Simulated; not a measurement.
```yaml
crystal:
  periodic: [false, false, false]
  atoms:
    - {symbol: Sr, position_ang: [1.586554, 0.166771, 1.461165]}
    - {symbol: Sr, position_ang: [-1.867751, 1.169429, 0.312822]}
    - {symbol: Sr, position_ang: [0.475151, -0.852512, -2.000462]}
    - {symbol: S, position_ang: [-2.318654, -0.851841, -1.603839]}
    - {symbol: S, position_ang: [2.273689, -1.994900, -0.209030]}
    - {symbol: S, position_ang: [0.667286, 1.691367, -0.802406]}
    - {symbol: S, position_ang: [-0.816275, 0.671686, 2.841739]}
basis:
  gaussian: {orbitals: def2-TZVPD, initial_orbitals: start.molden}
total_charge: -1
magnetization: {spin_polarized: true, initial_magnetization: 1}
hamiltonian: {xc: {name: wB97M-V}}
scf: {omitted_lower_state_checks: [starts]}
output: {orbitals: {seedname: orbitals}}
```

The file start.molden holds the orbitals of an earlier run on this structure, at another level or in another basis.

```sh
$ dft run in.yaml --threads 4 --pin off --events-out ev --progress --plain --max-ram 4787MiB
```

(1) Does this run fit into the memory that it is given?

Results:

(1) No. It has 283 basis functions, and the program plans for 6 GiB where 5 GiB are given.

Timing: the wB97M-V/def2-TZVPD single point behind this (7 atoms in its input) lasted 3.4 s of wall time on 4 threads of AMD EPYC 7B13. The host was shared, and the program was a development build.
